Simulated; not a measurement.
## Nudged elastic band run: ClF₂GeH₃

input.yaml

```yaml
crystal:
  periodic: [false, false, false]
  atoms:
    - { symbol: Ge, position_ang: [-0.035752, 0.431256, -0.081729] }
    - { symbol: H, position_ang: [0.087912, 0.933863, 1.340261] }
    - { symbol: Cl, position_ang: [1.841056, 0.57526, -1.092336] }
    - { symbol: H, position_ang: [-1.129397, 1.033997, -0.940819] }
    - { symbol: F, position_ang: [-0.39349, -1.268041, 0.013883] }
    - { symbol: F, position_ang: [1.193969, -2.073875, 1.952636] }
    - { symbol: H, position_ang: [0.596203, -2.15046, 1.274905] }
basis:
  gaussian: { orbitals: def2-SVP }
hamiltonian:
  xc: hf
neb:
  order_check: false
  images: 5
  f_tol: 0.05
  max_iterations: 60
  final_atoms:
    - { symbol: Ge, position_ang: [0.25034059, -0.39958948, -0.80546559] }
    - { symbol: H, position_ang: [0.08008309, 0.07570918, 3.6404919] }
    - { symbol: Cl, position_ang: [1.94152679, 0.36578068, -1.82313438] }
    - { symbol: H, position_ang: [-0.73872002, 0.65416131, -0.37978468] }
    - { symbol: F, position_ang: [-0.49595676, -1.55293728, -1.80793414] }
    - { symbol: F, position_ang: [0.80147729, -1.28083483, 0.54362131] }
    - { symbol: H, position_ang: [0.32175002, -0.38028958, 3.09900657] }
  initial_path:
    images:
      - { positions_ang: [[-0.035752, 0.431256, -0.081729], [0.087912, 0.933863, 1.340261], [1.841056, 0.57526, -1.092336], [-1.129397, 1.033997, -0.940819], [-0.39349, -1.268041, 0.013883], [1.193969, -2.073875, 1.952636], [0.596203, -2.15046, 1.274905]] }
      - { positions_ang: [[-0.03585609, 0.2610514, -0.06672737], [0.05174434, 0.67801635, 1.50926114], [1.90790939, 0.39109415, -0.99912049], [-1.04914693, 1.03380858, -0.85902027], [-0.49439453, -1.37190578, -0.12401598], [1.17887958, -1.86594549, 1.55572459], [0.60136523, -1.64411921, 1.45069939]] }
      - { positions_ang: [[-0.03596017, 0.0908468, -0.05172574], [0.01557669, 0.42216971, 1.67826128], [1.97476278, 0.20692829, -0.90590499], [-0.96889686, 1.03362015, -0.77722154], [-0.59529906, -1.47577055, -0.26191497], [1.16379017, -1.65801599, 1.15881317], [0.60652747, -1.13777841, 1.62649379]] }
      - { positions_ang: [[-0.03606426, -0.07935779, -0.03672411], [-0.02059097, 0.16632306, 1.84726142], [2.04161617, 0.02276244, -0.81268948], [-0.8886468, 1.03343173, -0.69542281], [-0.69620359, -1.57963533, -0.39981395], [1.14870075, -1.45008648, 0.76190176], [0.6116897, -0.63143762, 1.80228818]] }
      - { positions_ang: [[0.05940403, -0.18610169, -0.29297127], [0.01296705, 0.13611843, 2.44500492], [2.00825304, 0.13710185, -1.14950445], [-0.8386712, 0.90700825, -0.5902101], [-0.62945465, -1.57073598, -0.86918735], [1.0329596, -1.39366927, 0.68914161], [0.51504314, -0.5477216, 2.23452765]] }
      - { positions_ang: [[0.15487231, -0.29284559, -0.54921843], [0.04652507, 0.10591381, 3.04274841], [1.97488991, 0.25144127, -1.48631942], [-0.78869561, 0.78058478, -0.48499739], [-0.56270571, -1.56183663, -1.33856074], [0.91721844, -1.33725205, 0.61638146], [0.41839658, -0.46400559, 2.66676711]] }
      - { positions_ang: [[0.25034059, -0.39958948, -0.80546559], [0.08008309, 0.07570918, 3.6404919], [1.94152679, 0.36578068, -1.82313438], [-0.73872002, 0.65416131, -0.37978468], [-0.49595676, -1.55293728, -1.80793414], [0.80147729, -1.28083483, 0.54362131], [0.32175002, -0.38028958, 3.09900657]] }
```

Run as:

```bash
$ dft run input.yaml --threads 1 --pin off --max-ram 2048MiB --backend cpu --events-out ev --progress --plain --runs-dir out
```

Output, in part (warnings, iteration lines, the closing report on the highest movable image, with atoms numbered from 0):

```
NEB end point (image 0): max|allowed force component| = 1.305e-2 eV/Å (the criterion of neb.relax_end_points is 1.000e-2)
NEB end point (image 6): max|allowed force component| = 2.709e-2 eV/Å (the criterion of neb.relax_end_points is 1.000e-2)
NEB iter   1: max|band force component| = 5.550e1 eV/Å  barrier→ = 6.2195 eV  barrier← = 6.3243 eV  Δτ_max = 0.2000 Å  (244 SCF iters)
NEB iter   2: max|band force component| = 8.471e0 eV/Å  barrier→ = 3.0927 eV  barrier← = 3.1976 eV  Δτ_max = 0.2000 Å  (168 SCF iters)
NEB iter   3: max|band force component| = 5.202e0 eV/Å  barrier→ = 2.5710 eV  barrier← = 2.6759 eV  Δτ_max = 0.2000 Å  (161 SCF iters)
NEB iter   4: max|band force component| = 1.309e0 eV/Å  barrier→ = 2.5688 eV  barrier← = 2.6737 eV  Δτ_max = 0.1199 Å  (163 SCF iters)
NEB iter   5: max|band force component| = 1.048e0 eV/Å  barrier→ = 2.4113 eV  barrier← = 2.5161 eV  Δτ_max = 0.0920 Å  (164 SCF iters)
NEB iter   6: max|band force component| = 7.375e-1 eV/Å  barrier→ = 2.3822 eV  barrier← = 2.4871 eV  Δτ_max = 0.1592 Å  (172 SCF iters)
NEB iter   7: max|band force component| = 1.015e0 eV/Å  barrier→ = 2.1648 eV  barrier← = 2.2696 eV  Δτ_max = 0.0811 Å  (166 SCF iters)
NEB iter   8: max|band force component| = 6.549e-1 eV/Å  barrier→ = 2.0448 eV  barrier← = 2.1497 eV  Δτ_max = 0.0679 Å  (170 SCF iters)
NEB iter   9: max|band force component| = 9.945e-1 eV/Å  barrier→ = 2.0594 eV  barrier← = 2.1642 eV  CI = image 3  Δτ_max = 0.0792 Å  (163 SCF iters)
NEB iter  10: max|band force component| = 1.049e0 eV/Å  barrier→ = 1.9251 eV  barrier← = 2.0300 eV  CI = image 3  Δτ_max = 0.1566 Å  (169 SCF iters)
NEB iter  11: max|band force component| = 1.572e0 eV/Å  barrier→ = 1.7622 eV  barrier← = 1.8670 eV  CI = image 3  Δτ_max = 0.1947 Å  (170 SCF iters)
NEB iter  12: max|band force component| = 2.290e0 eV/Å  barrier→ = 1.9077 eV  barrier← = 2.0126 eV  CI = image 3  Δτ_max = 0.1894 Å  (165 SCF iters)
NEB iter  13: max|band force component| = 2.162e0 eV/Å  barrier→ = 2.8627 eV  barrier← = 2.9676 eV  CI = image 3  Δτ_max = 0.2000 Å  (172 SCF iters)
NEB iter  14: max|band force component| = 7.883e-1 eV/Å  barrier→ = 2.7566 eV  barrier← = 2.8614 eV  CI = image 3  Δτ_max = 0.1719 Å  (166 SCF iters)
NEB iter  15: max|band force component| = 2.633e-1 eV/Å  barrier→ = 2.7127 eV  barrier← = 2.8176 eV  CI = image 3  Δτ_max = 0.0320 Å  (158 SCF iters)
NEB iter  16: max|band force component| = 1.165e-1 eV/Å  barrier→ = 2.7175 eV  barrier← = 2.8224 eV  CI = image 3  Δτ_max = 0.0213 Å  (160 SCF iters)
NEB iter  17: max|band force component| = 5.284e-2 eV/Å  barrier→ = 2.7161 eV  barrier← = 2.8209 eV  CI = image 3  Δτ_max = 0.0262 Å  (160 SCF iters)
NEB iter  18: max|band force component| = 7.969e-2 eV/Å  barrier→ = 2.7144 eV  barrier← = 2.8193 eV  CI = image 3  Δτ_max = 0.0131 Å  (163 SCF iters)
NEB iter  19: max|band force component| = 7.880e-2 eV/Å  barrier→ = 2.7136 eV  barrier← = 2.8184 eV  CI = image 3  Δτ_max = 0.0131 Å  (165 SCF iters)
NEB iter  20: max|band force component| = 5.875e-2 eV/Å  barrier→ = 2.7125 eV  barrier← = 2.8173 eV  CI = image 3  Δτ_max = 0.0262 Å  (167 SCF iters)
NEB iter  21: max|band force component| = 4.749e-2 eV/Å  barrier→ = 2.7103 eV  barrier← = 2.8152 eV  CI = image 3  Δτ_max = 0.0398 Å  (165 SCF iters)
NEB iter  22: max|band force component| = 5.674e-2 eV/Å  barrier→ = 2.7069 eV  barrier← = 2.8117 eV  CI = image 3  Δτ_max = 0.0525 Å  (35 SCF iters)
NEB iter  23: max|band force component| = 7.155e-2 eV/Å  barrier→ = 2.7030 eV  barrier← = 2.8079 eV  CI = image 3  Δτ_max = 0.0262 Å  (171 SCF iters)
NEB iter  24: max|band force component| = 8.140e-2 eV/Å  barrier→ = 2.7003 eV  barrier← = 2.8052 eV  CI = image 3  Δτ_max = 0.0262 Å  (164 SCF iters)
NEB iter  25: max|band force component| = 9.074e-2 eV/Å  barrier→ = 2.6976 eV  barrier← = 2.8025 eV  CI = image 3  Δτ_max = 0.0525 Å  (164 SCF iters)
NEB iter  26: max|band force component| = 8.571e-2 eV/Å  barrier→ = 2.6942 eV  barrier← = 2.7990 eV  CI = image 3  Δτ_max = 0.1053 Å  (164 SCF iters)
NEB iter  27: max|band force component| = 5.423e-2 eV/Å  barrier→ = 2.6909 eV  barrier← = 2.7958 eV  CI = image 3  Δτ_max = 0.0578 Å  (160 SCF iters)
NEB iter  28: max|band force component| = 6.547e-2 eV/Å  barrier→ = 2.6881 eV  barrier← = 2.7929 eV  CI = image 3  Δτ_max = 0.0382 Å  (163 SCF iters)
NEB iter  29: max|band force component| = 6.805e-2 eV/Å  barrier→ = 2.6851 eV  barrier← = 2.7900 eV  CI = image 3  Δτ_max = 0.0457 Å  (162 SCF iters)
NEB iter  30: max|band force component| = 6.586e-2 eV/Å  barrier→ = 2.6809 eV  barrier← = 2.7858 eV  CI = image 3  Δτ_max = 0.0229 Å  (171 SCF iters)
NEB iter  31: max|band force component| = 7.140e-2 eV/Å  barrier→ = 2.6775 eV  barrier← = 2.7824 eV  CI = image 3  Δτ_max = 0.0458 Å  (163 SCF iters)
NEB iter  32: max|band force component| = 7.481e-2 eV/Å  barrier→ = 2.6705 eV  barrier← = 2.7754 eV  CI = image 3  Δτ_max = 0.0829 Å  (170 SCF iters)
NEB iter  33: max|band force component| = 8.952e-2 eV/Å  barrier→ = 2.6586 eV  barrier← = 2.7635 eV  CI = image 3  Δτ_max = 0.0759 Å  (167 SCF iters)
NEB iter  34: max|band force component| = 1.040e-1 eV/Å  barrier→ = 2.6456 eV  barrier← = 2.7504 eV  CI = image 3  Δτ_max = 0.0920 Å  (169 SCF iters)
NEB iter  35: max|band force component| = 1.272e-1 eV/Å  barrier→ = 2.6317 eV  barrier← = 2.7366 eV  CI = image 3  Δτ_max = 0.0922 Å  (168 SCF iters)
NEB iter  36: max|band force component| = 1.629e-1 eV/Å  barrier→ = 2.6243 eV  barrier← = 2.7291 eV  CI = image 3  Δτ_max = 0.0459 Å  (167 SCF iters)
NEB iter  37: max|band force component| = 8.566e-2 eV/Å  barrier→ = 2.6153 eV  barrier← = 2.7202 eV  CI = image 3  Δτ_max = 0.0459 Å  (154 SCF iters)
NEB iter  38: max|band force component| = 5.706e-2 eV/Å  barrier→ = 2.6103 eV  barrier← = 2.7151 eV  CI = image 3  Δτ_max = 0.0458 Å  (161 SCF iters)
NEB iter  39: max|band force component| = 5.394e-2 eV/Å  barrier→ = 2.6058 eV  barrier← = 2.7107 eV  CI = image 3  Δτ_max = 0.0462 Å  (154 SCF iters)
NEB iter  40: max|band force component| = 6.929e-2 eV/Å  barrier→ = 2.6024 eV  barrier← = 2.7073 eV  CI = image 3  Δτ_max = 0.0463 Å  (160 SCF iters)
NEB iter  41: max|band force component| = 7.596e-2 eV/Å  barrier→ = 2.5997 eV  barrier← = 2.7045 eV  CI = image 3  Δτ_max = 0.0465 Å  (152 SCF iters)
NEB iter  42: max|band force component| = 8.521e-2 eV/Å  barrier→ = 2.5982 eV  barrier← = 2.7031 eV  CI = image 3  Δτ_max = 0.0463 Å  (162 SCF iters)
NEB iter  43: max|band force component| = 1.182e-1 eV/Å  barrier→ = 2.5980 eV  barrier← = 2.7029 eV  CI = image 3  Δτ_max = 0.0231 Å  (170 SCF iters)
NEB iter  44: max|band force component| = 1.102e-1 eV/Å  barrier→ = 2.5973 eV  barrier← = 2.7022 eV  CI = image 3  Δτ_max = 0.0231 Å  (153 SCF iters)
NEB iter  45: max|band force component| = 1.037e-1 eV/Å  barrier→ = 2.5959 eV  barrier← = 2.7008 eV  CI = image 3  Δτ_max = 0.0464 Å  (153 SCF iters)
NEB iter  46: max|band force component| = 8.955e-2 eV/Å  barrier→ = 2.5958 eV  barrier← = 2.7007 eV  CI = image 3  Δτ_max = 0.0463 Å  (142 SCF iters)
NEB iter  47: max|band force component| = 7.754e-2 eV/Å  barrier→ = 2.5957 eV  barrier← = 2.7005 eV  CI = image 3  Δτ_max = 0.0930 Å  (141 SCF iters)
NEB iter  48: max|band force component| = 9.670e-2 eV/Å  barrier→ = 2.5955 eV  barrier← = 2.7003 eV  CI = image 3  Δτ_max = 0.1852 Å  (140 SCF iters)
NEB iter  49: max|band force component| = 1.628e-1 eV/Å  barrier→ = 2.5953 eV  barrier← = 2.7002 eV  CI = image 3  Δτ_max = 0.0917 Å  (140 SCF iters)
NEB iter  50: max|band force component| = 1.827e-1 eV/Å  barrier→ = 2.5952 eV  barrier← = 2.7001 eV  CI = image 3  Δτ_max = 0.1803 Å  (142 SCF iters)
NEB iter  51: max|band force component| = 1.906e-1 eV/Å  barrier→ = 2.5951 eV  barrier← = 2.6999 eV  CI = image 3  Δτ_max = 0.0900 Å  (149 SCF iters)
NEB iter  52: max|band force component| = 1.132e-1 eV/Å  barrier→ = 2.5949 eV  barrier← = 2.6998 eV  CI = image 3  Δτ_max = 0.0898 Å  (152 SCF iters)
NEB iter  53: max|band force component| = 1.253e-1 eV/Å  barrier→ = 2.5953 eV  barrier← = 2.7001 eV  CI = image 3  Δτ_max = 0.0444 Å  (149 SCF iters)
NEB iter  54: max|band force component| = 8.020e-2 eV/Å  barrier→ = 2.5948 eV  barrier← = 2.6997 eV  CI = image 3  Δτ_max = 0.0448 Å  (150 SCF iters)
NEB iter  55: max|band force component| = 7.036e-2 eV/Å  barrier→ = 2.5948 eV  barrier← = 2.6997 eV  CI = image 3  Δτ_max = 0.0444 Å  (153 SCF iters)
NEB iter  56: max|band force component| = 4.897e-2 eV/Å  barrier→ = 2.5946 eV  barrier← = 2.6995 eV  CI = image 3  Δτ_max = 0.0000 Å  (328 SCF iters)
Total energy: -74420.50372981 eV, -2734.9030680412 hartree
Atom 0 at     0.139098    -0.268888    -0.054789 Å, force    -0.006003    -0.009187    -0.003596 eV/Å
Atom 1 at     0.866754     0.381338     1.444636 Å, force     0.001706    -0.000038     0.000275 eV/Å
Atom 2 at     1.862282     0.400882    -1.135077 Å, force     0.002711     0.004687     0.008492 eV/Å
Atom 3 at    -1.081231     0.616832    -0.039445 Å, force     0.001181     0.001608     0.003217 eV/Å
Atom 4 at    -0.269347    -1.628155    -1.016719 Å, force    -0.002805    -0.005560    -0.000017 eV/Å
Atom 5 at     0.068738    -1.496914     1.480149 Å, force    -0.006963    -0.003306    -0.006187 eV/Å
Atom 6 at     0.574208    -0.523095     1.788046 Å, force     0.010173     0.011796    -0.002184 eV/Å
Dipole moment:    -0.104268     0.477684     0.354946 e Å
```

The run converged. The band force fell under the threshold earlier too, but the program's further tests of the path sent the band on. Neighbouring images differ by up to 2.5 eV, so the band resolves the path poorly. A vibrational analysis at the climbing image gives one clearly imaginary mode, 1727i cm⁻¹: a first-order saddle point. The orbitals stay closed-shell, which can raise the energy where a bond breaks towards radicals; this wasn't checked here.

Final band (atoms are numbered from 1 in the order of the input):

```tsv
image	path coordinate (Å)	energy (kcal/mol)	Ge1–H2 (Å)	F6–H7 (Å)	Ge1–F6 (Å)
0	0.00	0.0	1.51	0.91	3.45
1	1.73	0.0	1.51	0.91	3.46
2	3.47	6.9	1.52	0.90	2.87
3	5.20	59.8	1.79	1.14	1.97
4	6.55	1.2	2.81	2.18	1.71
5	7.91	-2.3	3.98	2.81	1.70
6	9.26	-2.4	4.47	2.75	1.70
```

The run took 9.2 min on 1 thread of Arm Neoverse V1 (shared host), peak memory 0.19 GiB.
